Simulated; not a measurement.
The radon ion Rn+, 85 electrons, occupied as [Hg] 6p5. All-electron calculation, scalar-relativistic Kohn-Sham, PBE, spin-unpolarised, spherical densities, point nucleus. Program: a radial shooting solver on a logarithmic mesh with Libxc functionals. Some entries of the table are withheld. Estimate them.

orbital,occ.,eigenvalue (hartree),<r^2> (bohr^2),<r> (bohr)
1s,2,-3625.774,0.0003147,(1)
2s,2,-660.5126,0.004747,0.06322
2p,6,-559.8693,0.004119,0.05800
3s,2,-162.2528,0.03045,0.1631
3p,6,-133.8080,0.03196,0.1660
3d,10,-106.6265,0.02652,0.1506
4s,2,-38.94633,0.1434,0.3565
4p,6,-29.63757,0.1654,0.3817
4d,10,-19.43212,0.1832,0.3987
4f,14,-8.30947,0.1963,0.4071
5s,2,-7.75641,0.6608,0.7686
5p,6,-5.04159,0.8519,0.8705
5d,10,-2.04457,1.323,1.075
6s,2,-1.13122,(2),1.836
6p,5,-0.58600,6.243,2.348

Answer. 
(1) 1s <r> (bohr): 0.01503
(2) 6s <r^2> (bohr^2): 3.782

Cost: the run behind this took 0.18 s of wall time on one thread (processor not recorded).
